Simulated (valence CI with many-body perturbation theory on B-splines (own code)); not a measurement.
Values are calculated unless marked as measured or tabulated.
# Hyperfine factors and g values of Ac LXXIV

Level of theory: valence CI with perturbative core correlation (CI+MBPT): six valence electrons over a frozen Dirac-Fock core [Ne], a basis of 9 s, 9 p, 8 d, 6 f, 3 g, 1 h functions for each j, with the one-electron correlation potential Σ1 (screened to all orders), the two-electron term Σ2, the three-electron term Σ3, Breit, model QED; selected single and double excitations, second order for the rest, scaled by the run's own slope (own B-spline code, finite nucleus).

The last digits are not significant, and no measured levels were compared; by estimate large intervals hold to a few tenths of a per cent, small ones and those within an open d or f shell to about a per cent. Among the levels kept, up to 1200 cm⁻¹ of a level comes from second order outside the variational space, and about a tenth of that is noise between levels of different J, which matters for small intervals.

A/g_I is the dipole constant over the nuclear g factor μ/I (μ in nuclear magnetons, uniformly magnetised nucleus), B/Q the quadrupole constant per barn. Both hold the static response of the core; the bare values leave it out. Large factors of s and p1/2 electrons are usually good to 5 to 10 %; those of open d and f shells near neutrality can be off by tens of per cent, and small factors of p3/2, d and f electrons come from cancelling terms and can be off by a factor of two or in sign, in half-filled shells by more. B is blank for J = 1/2, where it vanishes, and for nearly pure S terms. Energies count from the lowest level. Levels with J = 0 are left out.

Levels are named by their leading jj configuration (3d3/2^4 stands for four electrons in 3d with j = 3/2), which in mixed levels can hold well under half, so a name can repeat and another be missing. Letters in brackets count levels of one name in rising energy.

| Level | E (eV) | g | A/g_I (MHz) | A/g_I bare | B/Q (MHz/b) | B/Q bare |
| --- | --- | --- | --- | --- | --- | --- |
| (3s^2 3p1/2^2 3p3/2^2) J=2 | 0.0 | 1.319 | 400000 | 398000 | 34100 | 33700 |
| (3s^2 3p1/2^2 3p3/2 3d3/2) J=2 | 298.7 | 1.039 | 309000 | 311000 | -5130 | -4850 |
| (3s^2 3p1/2^2 3p3/2 3d3/2) J=1 | 310.2 | 1.074 | 301000 | 303000 | -387000 | -385000 |
| (3s^2 3p1/2^2 3p3/2 3d3/2) J=3 | 310.2 | 1.063 | 306000 | 309000 | 954000 | 948000 |
| (3s^2 3p1/2^2 3p3/2 3d5/2) J=4 | 492.0 | 1.237 | 200000 | 202000 | 965000 | 959000 |
| (3s^2 3p1/2^2 3p3/2 3d5/2) J=2 | 502.8 | 1.212 | 113000 | 117000 | -548000 | -541000 |
| (3s^2 3p1/2^2 3p3/2 3d5/2) J=3 | 525.0 | 1.207 | 177000 | 180000 | -73900 | -70100 |
| (3s^2 3p1/2^2 3p3/2 3d5/2) J=1 | 540.1 | 1.060 | -155000 | -146000 | 123000 | 124000 |
| (3s^2 3p1/2^2 3d3/2^2) J=2 | 610.4 | 0.760 | 217000 | 224000 | 4260 | 4440 |
| (3s^2 3p1/2^2 3d3/2 3d5/2) J=3 | 810.7 | 1.065 | 122000 | 127000 | 40600 | 41300 |
| (3s^2 3p1/2^2 3d3/2 3d5/2) J=2 | 824.5 | 1.157 | 95400 | 101000 | -71800 | -73700 |
| (3s^2 3p1/2^2 3d3/2 3d5/2) J=4 | 829.9 | 1.042 | 133000 | 139000 | 267000 | 274000 |
| (3s^2 3p1/2^2 3d3/2 3d5/2) J=1 | 831.7 | 1.493 | -14600 | -11000 | 52700 | 53900 |
| (3s^2 3p1/2 3p3/2^3) J=1 | 863.4 | 1.483 | -759000 | -742000 | -421000 | -417000 |
| (3s^2 3p1/2 3p3/2^3) J=2 | 874.8 | 1.140 | 1570000 | 1550000 | -879000 | -869000 |
| (3s^2 3p1/2^2 3d5/2^2) J=4 | 1021.7 | 1.173 | 85000 | 89700 | 121000 | 124000 |
| (3s^2 3p1/2^2 3d5/2^2) J=2 | 1034.2 | 1.192 | 84000 | 89100 | -78600 | -80500 |
| (3s 3p1/2^2 3p3/2^3) J=2 | 1112.1 | 1.452 | 3450000 | 3400000 | -770000 | -762000 |
| (3s^2 3p1/2 3p3/2^2 3d3/2) J=1 [a] | 1133.2 | 1.178 | -1860000 | -1820000 | -299000 | -297000 |
| (3s^2 3p1/2 3p3/2^2 3d3/2) J=2 [a] | 1149.1 | 1.025 | 787000 | 781000 | -425000 | -421000 |
| (3s^2 3p1/2 3p3/2^2 3d3/2) J=1 [b] | 1155.4 | 1.021 | 798000 | 791000 | -161000 | -160000 |
| (3s^2 3p1/2 3p3/2^2 3d3/2) J=3 [a] | 1158.8 | 1.051 | 771000 | 766000 | 38700 | 40100 |
| (3s^2 3p1/2 3p3/2^2 3d3/2) J=4 | 1167.5 | 1.032 | 916000 | 908000 | 152000 | 155000 |
| (3s^2 3p1/2 3p3/2^2 3d3/2) J=2 [b] | 1186.0 | 0.788 | 1340000 | 1330000 | 504000 | 503000 |
| (3s^2 3p1/2 3p3/2^2 3d3/2) J=3 [b] | 1203.5 | 1.152 | 77800 | 83400 | 81900 | 82600 |
| (3s^2 3p1/2 3p3/2^2 3d3/2) J=2 [c] | 1215.1 | 1.239 | 789000 | 781000 | -86500 | -88100 |
| (3s^2 3p1/2 3p3/2^2 3d3/2) J=1 [c] | 1223.9 | 1.368 | 149000 | 152000 | 423000 | 419000 |
| (3s^2 3p1/2 3p3/2^2 3d3/2) J=1 [d] | 1240.0 | 0.970 | -1150000 | -1120000 | -308000 | -302000 |
| (3s^2 3p1/2 3p3/2^2 3d5/2) J=4 [a] | 1337.3 | 1.291 | -225000 | -216000 | 243000 | 244000 |
| (3s^2 3p1/2 3p3/2^2 3d5/2) J=3 [a] | 1337.6 | 1.306 | -389000 | -377000 | 101000 | 102000 |
| (3s^2 3p1/2 3p3/2^2 3d5/2) J=4 [b] | 1352.9 | 1.167 | 790000 | 782000 | 44800 | 46400 |
| (3s^2 3p1/2 3p3/2^2 3d5/2) J=5 | 1356.3 | 1.180 | 711000 | 704000 | 175000 | 178000 |
| (3s^2 3p1/2 3p3/2^2 3d5/2) J=1 [a] | 1359.1 | 0.854 | 2210000 | 2180000 | 20800 | 21000 |
| (3s^2 3p1/2 3p3/2^2 3d5/2) J=2 [a] | 1380.7 | 1.273 | -651000 | -633000 | 744000 | 738000 |

(1) Take the isotope of mass number 227, with I = 3/2, μ = 1.1 μN and Q = 1.74 b. What is the hyperfine structure of (3s^2 3p1/2^2 3p3/2 3d3/2) J=1?

Answers

(1) From the table A = 220000 MHz, B = -674000 MHz. Shifts from the centre of gravity in MHz: F = 1/2: -1390000, F = 3/2: 454000, F = 5/2: 162000.

Run time: the run behind this took 7.6 min of wall time on one thread of Intel Xeon at 2.3 GHz. The host was shared, so the time is rough.
